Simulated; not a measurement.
Cr V, configuration [Ar] 3d2.

Calculated with a radial shooting solver on a logarithmic mesh with Libxc functionals: Dirac Kohn-Sham, OLYP, spin-unpolarised, spherical densities, point nucleus; open shells are shared between the two j in proportion to 2j + 1.

Energy parts (hartree):
| part | energy |
|---|---|
| total | -1047.22386 |
| kinetic | 1059.70610 |
| electron-nucleus | -2456.03798 |
| Hartree | 396.47875 |
| exchange-correlation | -47.37073 |

Orbitals (lengths in bohr, moments of r in powers of bohr; r(max) is where P^2 peaks):
| orbital | occ. | eigenvalue (hartree) | r(max) | <r> |
|---|---|---|---|---|
| 1s1/2 | 2 | -218.3177 | 0.04161 | 0.06356 |
| 2s1/2 | 2 | -26.88019 | 0.2435 | 0.2926 |
| 2p1/2 | 2 | -23.17824 | 0.1962 | 0.2577 |
| 2p3/2 | 4 | -22.86057 | 0.1986 | 0.2605 |
| 3s1/2 | 2 | -4.89730 | 0.7680 | 0.8737 |
| 3p1/2 | 2 | -3.84394 | 0.7791 | 0.9101 |
| 3p3/2 | 4 | -3.80282 | 0.7853 | 0.9173 |
| 3d3/2 | 0.8 | -2.14220 | 0.7649 | 1.019 |
| 3d5/2 | 1.2 | -2.13752 | 0.7667 | 1.022 |
| 4s1/2 | 0 | -1.52902 | 2.104 | 2.258 |
| 4p1/2 | 0 | -1.27182 | 2.311 | 2.473 |
| 4p3/2 | 0 | -1.26550 | 2.322 | 2.484 |

The highest occupied level is 3d5/2 at -58.165 eV. Summed over all electrons, <r^2> = 10.88 bohr^2, which gives a Langevin (diamagnetic) susceptibility term of -8.62 x 10^-6 cm^3/mol. For comparison, the ionisation energy in NIST's Atomic Spectra Database is 69.46 eV (semi-empirical). In exact Kohn-Sham theory the highest level is minus the ionisation energy, but local and semilocal functionals leave it too shallow, through self-interaction and a potential that decays too fast; potentials with the right tail come closer.

Beside tabulated values, note that spin-unpolarised runs miss the spin-polarisation part of the exchange energy of open shells.

The run behind this took 0.11 s of wall time on one thread (processor not recorded).
